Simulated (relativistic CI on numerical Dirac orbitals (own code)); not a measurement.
Line list: Forbidden lines, Ts107+

Computed by Dirac-Coulomb-Breit CI, KLI orbitals optimised for each configuration, a model potential for QED, unscaled Slater integrals (own radial code, finite nucleus).

Configuration list (outside the closed core 1s2): 2s2.2p6, 2s2.2p5.3s, 2s2.2p5.3p, 2s2.2p5.3d, 2s.2p6.3s, 2s2.2p5.4s, 2s2.2p4.3s2, 2s2.2p5.4p, 2s2.2p5.4d, 2s.2p6.3p, 2s2.2p5.4f, 2s2.2p4.3s.3p, 2s.2p6.3d, 2s2.2p4.3s.3d, 2s2.2p4.3p2, 2s2.2p4.3p.3d. Levels of other configurations are missing.

```tsv
λ vac (nm)	Lower	Upper	Type	A (s⁻¹)	E lower (Ry)	E upper (Ry)
0.03109	2s2.2p6 1S_0 [1]	2s.2p6.3d 1D_2 [71]	E2	3.42e+14	0.00	2931.04
0.03166	2s2.2p6 1S_0 [1]	2s.2p6.3d 3D_2 [59]	E2	2.15e+14	0.00	2878.01
0.03178	2s2.2p6 1S_0 [1]	2s2.2p5.3d 3P°_2 [57]	M2	2.79e+12	0.00	2867.10
0.03263	2s2.2p6 1S_0 [1]	2s2.2p5.3p 3P_1 [51]	M1	8.53e+12	0.00	2793.08
0.03263	2s2.2p6 1S_0 [1]	2s2.2p5.3p 3D_2 [50]	E2	1.94e+13	0.00	2792.77
0.03779	2s2.2p6 1S_0 [1]	2s2.2p5.4f 1D_2 [39]	E2	1.39e+14	0.00	2411.29
0.03849	2s2.2p6 1S_0 [1]	2s2.2p5.4p 3P_2 [24]	E2	6.98e+12	0.00	2367.84
0.04981	2s2.2p5.3p 3D_2 [4]	2s2.2p4.3p.3d 3F°_4 [124]	M2	1.17e+12	1449.61	3279.04
0.04981	2s2.2p5.3p 3P_1 [5]	2s2.2p4.3p.3d 3D°_3 [125]	M2	4.41e+12	1449.89	3279.31
0.05007	2s2.2p6 1S_0 [1]	2s2.2p5.3d 1D°_2 [15]	M2	5.97e+12	0.00	1819.98
0.05164	2s2.2p5.3s 3P°_2 [2]	2s2.2p4.3s.3p 3P°_2 [78]	E2	2.31e+13	1429.48	3194.19
0.05190	2s2.2p5.3p 3P_1 [5]	2s2.2p4.3p2 5D_3 [87]	E2	8.29e+12	1449.89	3205.78
0.05194	2s2.2p5.3p 3D_2 [4]	2s2.2p4.3p2 3F_4 [82]	E2	5.40e+12	1449.61	3204.24
0.05213	2s2.2p6 1S_0 [1]	2s2.2p5.3p 3P_2 [8]	E2	1.64e+13	0.00	1748.07
0.06200	2s2.2p5.3p 3D_2 [4]	2s2.2p4.3p2 3P_0 [69]	E2	3.01e+13	1449.61	2919.36
0.06233	2s2.2p5.3d 3F°_3 [11]	2s2.2p4.3p.3d 3D°_3 [107]	E2	1.07e+13	1767.43	3229.48
0.06239	2s2.2p5.3d 3F°_4 [14]	2s2.2p4.3p.3d 3D°_3 [125]	E2	7.10e+12	1818.69	3279.31
0.06240	2s2.2p5.3d 3F°_4 [14]	2s2.2p4.3p.3d 3F°_4 [124]	E2	1.17e+13	1818.69	3279.04
0.06241	2s2.2p5.3p 3D_2 [4]	2s2.2p4.3p2 3P_2 [68]	M1	3.70e+12	1449.61	2909.85
0.06241	2s2.2p5.3p 3D_2 [4]	2s2.2p4.3p2 3P_2 [68]	E2	2.05e+13	1449.61	2909.85
0.06242	2s2.2p5.3p 3P_1 [5]	2s2.2p4.3p2 3P_2 [68]	M1	3.69e+12	1449.89	2909.85
0.06242	2s2.2p5.3p 3P_1 [5]	2s2.2p4.3p2 3P_2 [68]	E2	8.74e+12	1449.89	2909.85
0.06242	2s2.2p5.3p 3D_3 [6]	2s2.2p4.3p2 5D_3 [87]	E2	1.00e+13	1745.99	3205.78
0.06246	2s2.2p5.3d 1D°_2 [15]	2s2.2p4.3p.3d 3F°_4 [124]	E2	2.25e+12	1819.98	3279.04
0.06247	2s2.2p5.3s 3P°_2 [2]	2s2.2p4.3s.3p 3D°_3 [63]	E2	1.77e+13	1429.48	2888.27
0.06249	2s2.2p5.3p 3D_3 [6]	2s2.2p4.3p2 3F_4 [82]	E2	9.49e+12	1745.99	3204.24
0.06251	2s2.2p5.3d 3D°_3 [16]	2s2.2p4.3p.3d 3F°_4 [124]	M1	2.68e+12	1821.19	3279.04
0.06259	2s2.2p5.3d 3F°_3 [11]	2s2.2p4.3p.3d 3G°_4 [102]	E2	1.46e+13	1767.43	3223.48
0.06266	2s2.2p5.3d 3D°_2 [13]	2s2.2p4.3p.3d 3G°_4 [102]	E2	5.81e+12	1769.17	3223.48
0.06285	2s2.2p6 1S_0 [1]	2s2.2p5.3p 3P_1 [5]	M1	4.92e+12	0.00	1449.89
0.06286	2s2.2p6 1S_0 [1]	2s2.2p5.3p 3D_2 [4]	E2	1.15e+13	0.00	1449.61
0.08645	2s2.2p5.3p 3P_1 [5]	2s2.2p5.3p 3P_0 [45]	M1	2.01e+13	1449.89	2503.98
0.08693	2s2.2p5.3d 3F°_4 [14]	2s2.2p5.3d 3F°_3 [56]	M1	1.32e+13	1818.69	2867.02
0.08703	2s2.2p5.3d 1D°_2 [15]	2s2.2p5.3d 3P°_2 [57]	M1	7.86e+12	1819.98	2867.10
0.08703	2s2.2p5.3d 3F°_3 [11]	2s2.2p5.3d 3F°_2 [52]	M1	1.43e+13	1767.43	2814.50
0.08705	2s2.2p5.3p 1P_1 [7]	2s2.2p5.3p 3P_1 [51]	M1	8.51e+12	1746.22	2793.08
0.08705	2s2.2p5.3p 3D_3 [6]	2s2.2p5.3p 3D_2 [50]	M1	1.43e+13	1745.99	2792.77
0.08713	2s2.2p5.3d 3D°_3 [16]	2s2.2p5.3d 3P°_2 [57]	M1	6.27e+12	1821.19	2867.10
0.08713	2s2.2p5.3s 3P°_2 [2]	2s2.2p5.3s 3P°_1 [42]	M1	1.69e+13	1429.48	2475.37
0.08713	2s2.2p5.3d 3D°_3 [16]	2s2.2p5.3d 3F°_3 [56]	M1	5.66e+12	1821.19	2867.02
0.08718	2s2.2p5.3d 3D°_2 [13]	2s2.2p5.3d 3F°_2 [52]	M1	5.08e+12	1769.17	2814.50
0.08720	2s2.2p5.3p 3P_2 [8]	2s2.2p5.3p 3P_1 [51]	M1	8.47e+12	1748.07	2793.08
0.08724	2s2.2p5.3s 1P°_1 [3]	2s2.2p5.3s 3P°_0 [43]	M1	2.03e+13	1430.87	2475.41
0.08732	2s2.2p5.3p 3D_2 [4]	2s2.2p5.3p 3D_1 [44]	M1	1.69e+13	1449.61	2493.20
0.08740	2s2.2p5.3d 1P°_1 [17]	2s2.2p5.3d 3P°_2 [57]	M1	6.00e+12	1824.41	2867.10
```

Terms are leading LS components. Brackets give the number of a level in order of energy, since labels repeat. The list gives strong lines, with weight on those to low levels, among the lowest 151 of 387 levels, so that lines to higher ones, which can be the strongest, are missing. Levels whose partners in the same complex of configurations lie outside the list can be far off, and so can their lines. Rates are taken at the computed energies, electric ones in the length gauge.

At this charge energies of transitions that change n are usually good to better than 1 %, and those within a shell (Δn = 0) to a few per cent.

LS names give the leading component of a level, which can be under half, so a name can repeat, a term be missing and a line seem to break the LS rules.

Timing: the run behind this took 1.5 s on one thread (processor not recorded).
